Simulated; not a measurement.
Reactions of H8OSSi3 (`O[SiH2][SiH]([SiH3])S`).

Program: an electronic-structure code. Geometries: PBE0-D4/def2-TZVP. ΔE: electronic, gas phase. CBS: MP2 limit from def2 TZ/QZ plus the TZ coupled-cluster correction, frozen cores. This one scheme is used for every species. DFT in def2-TZVPP. Elements past krypton have def2 core potentials. For Ge, Hf, Sb outer-core shells are correlated without core-valence functions, which leaves a few kJ/mol of doubt a bond. Scalar relativity is left out up to krypton. One conformer a species, not always the lowest.

```
                                                                                                    reaction  PBE-D4 (kJ/mol)  ωB97M-V (kJ/mol)  MP2/CBS(def2) (kJ/mol)  r2SCAN-D4 (kJ/mol)
                                              `O[SiH2][SiH]([SiH3])S` + `SS` → `O[SiH2]SS` + `[SiH3][SiH2]S`              -58               -71                     -76                 -67
            `O[SiH2][SiH]([SiH3])S` + `N=[C]1[CH2][GeH2]1` → `[SiH3]/N=[C]1/[CH2][GeH2]1` + `O[SiH2][SiH2]S`              -33               -46                     -53                 -45
                          `O[SiH2][SiH]([SiH3])S` + `[OH][SbH][OH]` → `[OH][SbH][SiH3]` + `O[SiH2][SiH](O)S`              -76               -91                     -89                 -84
                                                   `O[SiH2][SiH]([SiH3])S` + H₂O → `O[SiH2][SiH](O)S` + SiH₄              -71               -95                     -89                 -87
                                                   `O[SiH2][SiH]([SiH3])S` + H–F → `O[SiH2][SiH](F)S` + SiH₄             -105              -131                    -122                -125
`O[SiH2][SiH]([SiH3])S` + `C[O][Hf]([Cl])([Cl])[Cl]` → `O[SiH2][SiH]([SiH3])Cl` + `C[O][Hf]([SH])([Cl])[Cl]`               35                36                      36                  37
                                                      `O[SiH2][SiH]([SiH3])S` → `O[SiH]([SiH3])S` + `[SiH2]`              246               223                     249                 254
                                              `O[SiH2][SiH]([SiH3])S` + HCl → `O[SiH2][SiH]([SiH3])Cl` + H₂S              -29               -35                     -32                 -34
                   `O[SiH2][SiH]([SiH3])S` + `O[SiH2][SiH2]Cl` → `O[SiH2][SiH2][SiH2]Cl` + `O[SiH]([SiH3])S`              -11               -10                      -8                 -11
                                            `O[SiH2][SiH]([SiH3])S` + CH₃OH → `CO[SiH]([SiH3])S` + `O[SiH3]`              -77              -103                    -105                 -95
```

Problem. Give the CCSD(T)/CBS values in the same order. (Best estimate.)

Solution. Computed: -69, -44, -86, -85, -121, 36, 232, -33, -10, -98 kJ/mol.

Largest T1 diagnostic: 0.015, for `[OH][SbH][OH]`.

Wall times of runs on species here (2 to 13 atoms): PBE-D4/def2-TZVPP single point (26 runs), 0.2 to 14 s each on 2 to 4 threads, plus one NVIDIA H100 GPU for one of the runs; r2SCAN-D4/def2-TZVPP single point (26 runs), 0.45 to 19 s each on 2 to 4 threads, plus one NVIDIA H100 GPU for one of the runs; PBE0-D4/def2-TZVP relaxation (26 runs), 0.6 s to 4.1 min each on 2 to 4 threads, plus one NVIDIA H100 GPU for 2 of the runs; PBE0-D4/def2-TZVP vibrational analysis (19 runs), 0.8 s to 10 min each on 2 to 4 threads, plus one NVIDIA H100 GPU for one of the runs. They ran on various AMD EPYC, Arm Neoverse and Intel Xeon processors (where recorded). Some hosts and some GPUs were shared with other jobs. The program was a development build.
